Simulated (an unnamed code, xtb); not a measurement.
# Two structures of C3H8AlLi

Structure I is a singlet given by its coordinates and structure II is a singlet given by its coordinates. Both are isolated molecules in the gas phase, relaxed with r2SCAN-D4/def2-SVP.

I (Å):

```yaml
atoms:
  - { symbol: C, position_ang: [-1.7005, 0.4455, -0.7827] }
  - { symbol: C, position_ang: [-0.4659, -0.5780, 2.2075] }
  - { symbol: C, position_ang: [1.5429, -0.5034, -0.4682] }
  - { symbol: Al, position_ang: [-0.2833, -0.2552, 0.2606] }
  - { symbol: Li, position_ang: [-1.7607, 2.4348, -0.7585] }
  - { symbol: H, position_ang: [-2.7230, 0.2018, -0.4268] }
  - { symbol: H, position_ang: [-1.6371, 0.2480, -1.8727] }
  - { symbol: H, position_ang: [-1.4784, -0.3758, 2.5974] }
  - { symbol: H, position_ang: [-0.2304, -1.6285, 2.4606] }
  - { symbol: H, position_ang: [0.2425, 0.0319, 2.7987] }
  - { symbol: H, position_ang: [1.6317, -0.2478, -1.5382] }
  - { symbol: H, position_ang: [2.2949, 0.0965, 0.0776] }
  - { symbol: H, position_ang: [1.8730, -1.5537, -0.3630] }
```

Close contacts (Å): C1–Al4 1.89, C1–Li5 1.99, C2–Al4 1.98, C3–Al4 1.98, Al4–Li5 3.23, C1–H6 1.11, C1–H7 1.11, C2–H8 1.10, C2–H9 1.11, C2–H10 1.11, C3–H11 1.10, C3–H12 1.11, C3–H13 1.11.

II (Å):

```xyz
13

C    -2.0352    0.3611   -0.4480
C     1.0976    0.1490    0.4820
C     1.1549   -1.1803    0.7282
Al   -0.1610    1.2109   -0.7854
Li   -0.8888   -0.3953    1.0482
H    -2.2032   -0.7170   -0.6629
H    -2.6004    0.8716   -1.2445
H    -2.6197    0.6107    0.4671
H     1.9265    0.7154    0.9405
H     1.9486   -1.6796    1.3023
H     0.4201   -1.8888    0.2891
H     0.2729    0.9034   -2.3007
H    -0.2179    2.7398   -0.2881
```

Close contacts (Å): C1–Al4 2.09, C1–Li5 2.03, C2–C3 1.35, C2–Al4 2.08, C2–Li5 2.14, C3–Li5 2.21, Al4–Li5 2.54, C1–H6 1.11, C1–H7 1.10, C1–H8 1.11, C2–H9 1.10, C3–H10 1.10, C3–H11 1.11, Al4–H12 1.61, Al4–H13 1.61, Li5–H6 2.18, Li5–H8 2.08, Li5–H11 2.13.

**Question.** Estimate which is lower in electronic energy at CCSD(T)/def2-SVP + ΔMP2/def2-TZVPP, and by roughly how much.

**Answer.** Not settled: CCSD(T)/def2-SVP + ΔMP2/def2-TZVPP gives E(II) − E(I) = +0.135 eV, but this leans on the basis-set step: CCSD(T) alone gives −0.043 eV.

Level by level:

| level | geometry | E(II) − E(I) (eV) | departure from the last row (eV) | job, with rough time for the two |
| --- | --- | --- | --- | --- |
| r2SCAN-D4/def2-SVP | r2SCAN-D4/def2-SVP | +0.122 | −0.013 | optimisation, 86 s |
| HF/def2-SVP | r2SCAN-D4/def2-SVP | −0.029 | −0.164 | part of the CCSD(T) run |
| MP2/def2-SVP | r2SCAN-D4/def2-SVP | +0.108 | −0.027 | part of the CCSD(T) run |
| CCSD(T)/def2-SVP | r2SCAN-D4/def2-SVP | −0.043 | −0.178 | single point |
| CCSD(T)/def2-SVP + ΔMP2/def2-TZVPP | r2SCAN-D4/def2-SVP | +0.135 |  | single point, 28 s |

HF/def2-SVP, CCSD(T)/def2-SVP put the two in the other order. The largest departure from CCSD(T)/def2-SVP + ΔMP2/def2-TZVPP is that of CCSD(T)/def2-SVP, 0.178 eV. Levels run at GFN2-xTB geometries aren't shown. The last row adds to CCSD(T) the change of the MP2 difference between the two basis sets, here +0.178 eV, a large step that makes the value less sure.

With harmonic frequencies from r2SCAN-D4/def2-SVP (ideal gas, rigid rotor, one conformer each, 298.15 K, 1 atm): the zero-point term adds −0.082 eV; ΔH is +0.023 and ΔG +0.122 eV.

The correlated steps freeze 8 core orbitals; the last core shell of Li is correlated, in a basis made for valence electrons. Mirror images aren't counted in ΔG. Run with the unnamed code; the last row on 2 threads of Arm Neoverse V2 on a shared host.

Run times: on 2 threads of Arm Neoverse V2. The machines were shared, and the unnamed code was a development build.
